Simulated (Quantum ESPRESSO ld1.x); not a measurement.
The numbers below are computed, except where a source is named.
Question: The aim is neutral rhenium in [Xe] 4f14 5d5 6s2. This ld1.x (Quantum ESPRESSO 7.5) run was made with `OMP_NUM_THREADS=1 ld1.x < ld1.in > ld1.out`. Can the result be used? Name any fault.

```
 &input
    zed=75.0,
    iswitch=1,
    rel=2,
    dft='PW',
    config='[Xe] 4f14 5d5 6s2 5g1',
    lsmall=.true.,
    prefix='ld1',
    max_out_wfc=37,
    file_charge='ld1.rho',
 /
```

Output (excerpt):

```
     Program LD1 v.7.5 starts

 %%%%%%%%%%%%%%%%%%%%%%%%%%%%%%%%%%%%%%%%%%%%%%%%%%%%%%%%%%%%%%%%%%%%%%%%%%%%%%
     Error in routine el_config (15):
     l not found:G
 %%%%%%%%%%%%%%%%%%%%%%%%%%%%%%%%%%%%%%%%%%%%%%%%%%%%%%%%%%%%%%%%%%%%%%%%%%%%%%

     stopping ...
```

Answer: No (refused). The line at issue: config='[Xe] 4f14 5d5 6s2 5g1'. The program stops in el_config with "l not found:G": the config string knows s, p, d and f alone. The sound input gives -16708.18 hartree.
